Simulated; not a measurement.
The gradient vanishes at this geometry of GeH3 (charge +1), reached from a start meant as [GeH3]+.

```xyz
4

Ge    -0.2201     0.4613    -0.7997
H      0.0853    -1.1512     0.2404
H     -0.6823     1.5078     0.3282
H      0.8171    -0.8180     0.2312
```
Charge +1, spin multiplicity 3.

Problem. A frequency calculation with B3LYP (VWN5)/def2-TZVP, unrestricted follows. What does it show?

Solution. Minimum, but no longer with three Ge–H bonds: two hydrogens have paired up, giving a side-on complex of H₂ with GeH⁺, whose highest mode is the H–H stretch. Modes (cm⁻¹): 478, 620, 637, 1015, 1616, 3481. At this level the state lies 61.2 kcal/mol above the end found at multiplicity 1, planar (D3h) [GeH3]+. At the triplet geometry <S²> = 2.01.
